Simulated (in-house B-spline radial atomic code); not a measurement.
Inner levels of californium as electrons are removed. A shift is the extra binding of the orbital against the neutral atom ([Rn] 5f5/2(6) 5f7/2(4) 7s2). The density at the nucleus is averaged over the nuclear charge. Computed with an all-electron radial atomic-structure program (B-spline basis): Dirac-Hartree-Fock, jj configuration that fills j = l - 1/2 first, finite nuclei.

A number in brackets counts the electrons of a j subshell.

```
  ion                                  configuration  shift of 3p3/2 (eV)  shift of 5d5/2 (eV)  shift of 3d5/2 (eV)  radius of 3p3/2 (bohr)  radius of 5d5/2 (bohr)  radius of 3d5/2 (bohr)  Σ<r²> (bohr²)  change of density at nucleus (bohr⁻³)
   Cf                     [Rn] 5f5/2(6) 5f7/2(4) 7s2                    0                    0                    0                 0.14472                 0.78957                 0.13022         95.482                                      -
  Cf+                     [Rn] 5f5/2(6) 5f7/2(4) 7s1               6.3345               6.3435               6.3351                 0.14472                  0.7896                 0.13022         70.227                                -112.44
 Cf2+                         [Rn] 5f5/2(6) 5f7/2(4)               13.836               13.854               13.838                 0.14472                 0.78963                 0.13022         53.526                                -322.85
 Cf3+                         [Rn] 5f5/2(6) 5f7/2(3)               29.998               28.999               29.917                 0.14472                 0.78709                 0.13022         48.924                                -148.14
 Cf4+                         [Rn] 5f5/2(6) 5f7/2(2)               48.069                45.66               47.894                 0.14472                 0.78394                 0.13022         45.213                                  68.71
 Cf5+                         [Rn] 5f5/2(6) 5f7/2(1)               67.771               63.562               67.495                 0.14472                 0.78031                 0.13022         42.066                                 320.11
 Cf6+                                  [Rn] 5f5/2(6)                88.94               82.533               88.555                 0.14472                 0.77629                 0.13021         39.322                                 601.79
 Cf7+                                  [Rn] 5f5/2(5)               111.98               103.74                111.6                 0.14472                 0.77216                 0.13021         36.915                                 926.57
 Cf8+                                  [Rn] 5f5/2(4)               136.29               125.86               135.91                 0.14472                 0.76772                 0.13021         34.744                                1276.52
 Cf9+  [Xe] 4f14 5d10 5f5/2(6) 5f7/2(1) 6s2 6p1/2(2)               135.93               129.76               135.87                 0.14472                 0.77412                 0.13021         29.328                                1189.92
Cf10+           [Xe] 4f14 5d10 5f5/2(6) 6s2 6p1/2(2)               160.41               151.33               160.25                 0.14472                 0.76939                 0.13021         27.509                                 1535.4
Cf11+           [Xe] 4f14 5d10 5f5/2(5) 6s2 6p1/2(2)               186.55               174.98               186.43                 0.14472                 0.76464                 0.13021         25.876                                1919.33
Cf12+           [Xe] 4f14 5d10 5f5/2(4) 6s2 6p1/2(2)               213.84                199.4               213.76                 0.14472                 0.75968                  0.1302         24.371                                2326.97
Cf13+           [Xe] 4f14 5d10 5f5/2(3) 6s2 6p1/2(2)               242.24               224.54                242.2                 0.14472                 0.75457                  0.1302         22.974                                2757.33
Cf14+           [Xe] 4f14 5d10 5f5/2(3) 6s2 6p1/2(1)               265.36               245.97               265.35                 0.14471                 0.75202                  0.1302         21.113                                2602.01
Cf15+                    [Xe] 4f14 5d10 5f5/2(3) 6s2               289.03               267.82               289.07                 0.14471                 0.74939                 0.13019         19.333                                2429.72
Cf16+                    [Xe] 4f14 5d10 5f5/2(2) 6s2               319.94               294.64               320.04                  0.1447                   0.744                 0.13019         18.193                                2872.83
Cf17+                    [Xe] 4f14 5d10 5f5/2(1) 6s2               351.86               322.08               352.04                  0.1447                 0.73856                 0.13019          17.12                                3337.33
Cf18+                             [Xe] 4f14 5d10 6s2               384.78               350.12               385.05                 0.14469                 0.73308                 0.13018         16.108                                   3823
Cf19+                             [Xe] 4f14 5d10 6s1               411.74               374.26               412.09                 0.14469                 0.72959                 0.13018         14.703                                 170.43
Cf20+                                 [Xe] 4f14 5d10               439.18               398.75               439.62                 0.14468                  0.7261                 0.13017         13.345                               -3666.26
Cf21+                    [Xe] 4f14 5d3/2(4) 5d5/2(5)               477.24               429.43               477.72                 0.14467                 0.71921                 0.13016         12.617                               -3235.18
Cf22+                    [Xe] 4f14 5d3/2(4) 5d5/2(4)               515.99               460.53               516.52                 0.14465                 0.71289                 0.13015         11.913                               -2787.14
```

Run times: 23 timed runs behind this took 0.74 to 4 s of wall time each (median 1.4 s), on one thread (processor not recorded).
